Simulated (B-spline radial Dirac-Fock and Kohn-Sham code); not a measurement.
**Form factor and incoherent scattering function of Fr⁶⁹⁺**

System: Fr⁶⁹⁺ in the configuration [Ne] 3s2 3p6.

These are calculated numbers from an atomic code on a B-spline grid; the model is configuration-average Dirac-Fock orbitals. f₀ is the Fourier transform of the spherical electron density, S the Waller-Hartree incoherent function, and s = sin θ/λ.

```csv
s (Å⁻¹),f₀,S
0,18.000,0.000
0.06,17.994,0.007
0.07,17.991,0.010
0.09,17.986,0.016
0.11,17.978,0.024
0.14,17.965,0.039
0.17,17.949,0.058
0.21,17.922,0.088
0.26,17.880,0.134
0.32,17.819,0.202
0.39,17.732,0.299
0.48,17.596,0.448
0.6,17.375,0.688
0.74,17.063,1.022
0.91,16.614,1.493
1.13,15.934,2.183
1.39,15.022,3.067
1.71,13.806,4.186
2.12,12.219,5.565
2.61,10.458,7.038
3.23,8.644,8.592
3.98,7.129,10.061
4.92,5.987,11.423
```

f₀ starts at the number of electrons, 18, and has fallen to half at s ≈ 3.11 Å⁻¹. The sum of ⟨r²⟩ over the electrons is 0.2423 bohr².
